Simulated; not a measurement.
Rg I, configuration [Kr] 4d10 4f14 5s(up 1, down 1) 5p6 5d10 5f14 6s2 6p6 6d10 7s1 (a chosen configuration; the ground configuration is not known). All-electron calculation, non-relativistic Kohn-Sham, PBEsol, spin-polarised, spherical densities, point nucleus; open shells are filled with parallel spins first (spin-orbit coupling, left out, can overturn this in heavy ions); relativity is left out, which matters for an element this heavy. Program: a radial shooting solver on a logarithmic mesh with Libxc functionals.

X-ray form factor f0, the Fourier transform of the density (f0(0) = 111):

| sin(theta)/lambda (1/angstrom) | f0 (electrons) |
|---|---|
| 0.05 | 109.505 |
| 0.1 | 105.634 |
| 0.15 | 100.500 |
| 0.2 | 94.929 |
| 0.25 | 89.396 |
| 0.3 | 84.157 |
| 0.4 | 74.931 |
| 0.5 | 67.312 |
| 0.6 | 60.911 |
| 0.8 | 50.548 |
| 1 | 42.700 |
| 1.25 | 35.784 |
| 1.5 | 30.860 |
| 2 | 23.066 |

Run time: the run behind this took 0.36 s on one thread (processor not recorded).
